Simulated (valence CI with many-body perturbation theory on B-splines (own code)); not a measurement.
# Forbidden lines of Cn⁶²⁺

Calculated by relativistic CI+MBPT: four valence electrons over a frozen Dirac-Fock core [Kr] 4d10, radial functions for each j: 7 s, 7 p, 7 d, 7 f, 4 g, 2 h, with the one-electron correlation potential Σ1, the two-electron term Σ2, the three-electron term Σ3, Breit, model QED; selected CI, second order for the rest, scaled by the run's own slope (own B-spline code, finite nucleus).

The last digits are not significant, and no measured levels were compared; by estimate large intervals hold to a few tenths of a per cent, small ones and those within an open d or f shell to about a per cent. The list stops below the first excitations out of the core. The start configuration was taken from a lighter ion of the sequence.

Lines 1 to 50 of 120 in falling wavelength, among levels below 336.72 eV, chosen from the decays that carry over 1 % of a level's rate. Wavelengths and rates use the calculated energies. Electric multipoles are in the length gauge, E1 and E2 with the static RPA response of the core. S is in atomic units (e²a₀⁴ for E2 and M2, e²a₀⁶ for E3), for M1 in squared Bohr magnetons. Weak lines are less certain than strong ones. Lines between different terms over intervals too small for the method are left out, as are lines whose strength nearly cancels.

Levels are named by their leading jj configuration (3d3/2^4 stands for four electrons in 3d with j = 3/2), which in mixed levels can hold well under half, so a name can repeat and another be missing. Letters in brackets count levels of one name in rising energy.

```tsv
λ vac (nm)	Upper	Lower	Type	A (s⁻¹)	S (a.u.)
2454	(4f5/2^3 4f7/2) J=8	(4f5/2^3 4f7/2) J=7	M1	4.50e-01	4.20e+00
1652	(4f5/2^3 4f7/2) J=7	(4f5/2^3 4f7/2) J=6 [a]	M1	2.60e+00	6.52e+00
285.5	(4f5/2^3 4f7/2) J=3 [c]	(4f5/2^3 4f7/2) J=4 [c]	M1	4.02e+02	2.43e+00
180.9	(4f5/2^3 4f7/2) J=6 [a]	(4f5/2^3 4f7/2) J=5 [a]	M1	2.61e+03	7.43e+00
169.4	(4f5/2^4) J=2	(4f5/2^4) J=4	E2	4.41e-02	2.75e-03
145.0	(4f5/2^3 4f7/2) J=2 [c]	(4f5/2^3 4f7/2) J=1 [b]	M1	3.87e+03	2.18e+00
135.1	(4f5/2^3 4f7/2) J=4 [b]	(4f5/2^3 4f7/2) J=3 [b]	M1	2.24e+03	1.84e+00
120.1	(4f5/2^3 4f7/2) J=5 [b]	(4f5/2^3 4f7/2) J=4 [a]	M1	2.56e+03	1.81e+00
104.2	(4f5/2^3 4f7/2) J=6 [b]	(4f5/2^3 4f7/2) J=5 [b]	M1	1.06e+03	5.76e-01
103.6	(4f5/2^3 4f7/2) J=3 [c]	(4f5/2^3 4f7/2) J=4 [b]	M1	1.36e+03	3.93e-01
103.2	(4f5/2^3 4f7/2) J=5 [c]	(4f5/2^3 4f7/2) J=4 [b]	M1	3.05e+03	1.36e+00
102.5	(4f5/2^3 4f7/2) J=4 [c]	(4f5/2^3 4f7/2) J=5 [b]	M1	2.60e+03	9.36e-01
86.44	(4f5/2^3 4f7/2) J=5 [b]	(4f5/2^3 4f7/2) J=5 [a]	M1	2.27e+03	5.99e-01
75.22	(4f5/2^3 4f7/2) J=5 [c]	(4f5/2^3 4f7/2) J=5 [b]	M1	1.66e+03	2.89e-01
74.72	(4f5/2^4) J=0	(4f5/2^4) J=2	E2	1.13e+01	2.35e-03
73.80	(4f5/2^3 4f7/2) J=4 [c]	(4f5/2^3 4f7/2) J=3 [b]	M1	1.94e+04	2.61e+00
66.54	(4f5/2^3 4f7/2) J=6 [b]	(4f5/2^3 4f7/2) J=7	M1	2.27e+03	3.23e-01
65.91	(4f5/2^3 4f7/2) J=4 [b]	(4f5/2^3 4f7/2) J=5 [a]	M1	1.06e+03	1.01e-01
64.75	(4f5/2^3 4f7/2) J=3 [c]	(4f5/2^3 4f7/2) J=2 [b]	M1	1.57e+03	1.11e-01
63.96	(4f5/2^3 4f7/2) J=6 [b]	(4f5/2^3 4f7/2) J=6 [a]	M1	9.21e+02	1.16e-01
63.83	(4f5/2^3 4f7/2) J=2 [c]	(4f5/2^3 4f7/2) J=2 [b]	M1	3.55e+03	1.71e-01
58.64	(4f5/2^3 4f7/2) J=3 [c]	(4f5/2^3 4f7/2) J=3 [b]	M1	4.49e+03	2.35e-01
55.84	(4f5/2^3 4f7/2) J=3 [c]	(4f5/2^3 4f7/2) J=2 [a]	M1	4.76e+03	2.15e-01
55.32	(4f5/2^3 4f7/2) J=4 [c]	(4f5/2^3 4f7/2) J=4 [a]	M1	6.82e+03	3.85e-01
55.15	(4f5/2^3 4f7/2) J=2 [c]	(4f5/2^3 4f7/2) J=2 [a]	M1	2.27e+03	7.07e-02
54.48	(4f5/2^3 4f7/2) J=3 [c]	(4f5/2^3 4f7/2) J=3 [a]	M1	8.71e+02	3.65e-02
53.83	(4f5/2^3 4f7/2) J=2 [c]	(4f5/2^3 4f7/2) J=3 [a]	M1	2.07e+03	5.97e-02
51.72	(4f5/2^3 4f7/2) J=5 [c]	(4f5/2^3 4f7/2) J=6 [a]	M1	1.48e+03	8.36e-02
47.25	(4f5/2^3 4f7/2) J=6 [b]	(4f5/2^3 4f7/2) J=5 [a]	M1	3.15e+02	1.60e-02
46.82	(4f5/2^2 4f7/2^2) J=3 [b]	(4f5/2^3 4f7/2) J=3 [c]	M1	2.01e+04	5.36e-01
46.34	(4f5/2^3 4f7/2) J=3 [c]	(4f5/2^3 4f7/2) J=4 [a]	M1	7.31e+02	1.89e-02
46.25	(4f5/2^3 4f7/2) J=5 [c]	(4f5/2^3 4f7/2) J=4 [a]	M1	3.14e+03	1.27e-01
41.72	(4f5/2^2 4f7/2^2) J=5 [b]	(4f5/2^3 4f7/2) J=6 [b]	M1	1.39e+04	4.13e-01
41.62	(4f5/2^2 4f7/2^2) J=4 [c]	(4f5/2^3 4f7/2) J=4 [c]	M1	6.45e+04	1.55e+00
40.22	(4f5/2^2 4f7/2^2) J=3 [b]	(4f5/2^3 4f7/2) J=4 [c]	M1	3.35e+04	5.66e-01
40.22	(4f5/2^3 4f7/2) J=5 [c]	(4f5/2^3 4f7/2) J=5 [a]	M1	3.19e+03	8.47e-02
39.93	(4f5/2^2 4f7/2^2) J=7 [b]	(4f5/2^3 4f7/2) J=6 [b]	M1	5.06e+03	1.79e-01
37.35	(4f5/2^2 4f7/2^2) J=0 [a]	(4f5/2^3 4f7/2) J=1 [b]	M1	6.25e+04	1.21e-01
35.27	(4f5/2^2 4f7/2^2) J=5 [a]	(4f5/2^3 4f7/2) J=5 [b]	M1	1.66e+05	2.97e+00
34.78	(4f5/2^2 4f7/2^2) J=4 [b]	(4f5/2^3 4f7/2) J=4 [b]	M1	6.81e+04	9.57e-01
34.41	(4f5/2^2 4f7/2^2) J=6 [a]	(4f5/2^3 4f7/2) J=6 [a]	M1	1.56e+05	3.06e+00
33.14	(4f5/2^2 4f7/2^2) J=4 [c]	(4f5/2^3 4f7/2) J=4 [b]	M1	2.09e+04	2.54e-01
32.92	(4f5/2^3 4f7/2) J=1 [b]	(4f5/2^4) J=0	M1	6.69e+05	2.65e+00
32.79	(4f5/2^3 4f7/2) J=1 [a]	(4f5/2^4) J=2	M1	5.09e+05	2.00e+00
32.24	(4f5/2^2 4f7/2^2) J=3 [b]	(4f5/2^3 4f7/2) J=4 [b]	M1	1.04e+05	9.02e-01
31.78	(4f5/2^2 4f7/2^2) J=2 [a]	(4f5/2^3 4f7/2) J=2 [b]	M1	1.79e+04	1.06e-01
31.73	(4f5/2^3 4f7/2) J=5 [a]	(4f5/2^4) J=4	M1	1.03e+06	1.34e+01
31.57	(4f5/2^2 4f7/2^2) J=7 [a]	(4f5/2^3 4f7/2) J=7	M1	3.81e+05	6.66e+00
31.33	(4f5/2^2 4f7/2^2) J=3 [a]	(4f5/2^3 4f7/2) J=2 [b]	M1	7.25e+04	5.79e-01
31.17	(4f5/2^3 4f7/2) J=3 [a]	(4f5/2^4) J=2	M1	2.24e+04	1.76e-01
```

Run time: the calculation behind this needed 92 s of wall time on one thread of Intel Xeon at 2.3 GHz. The host was shared with other jobs.
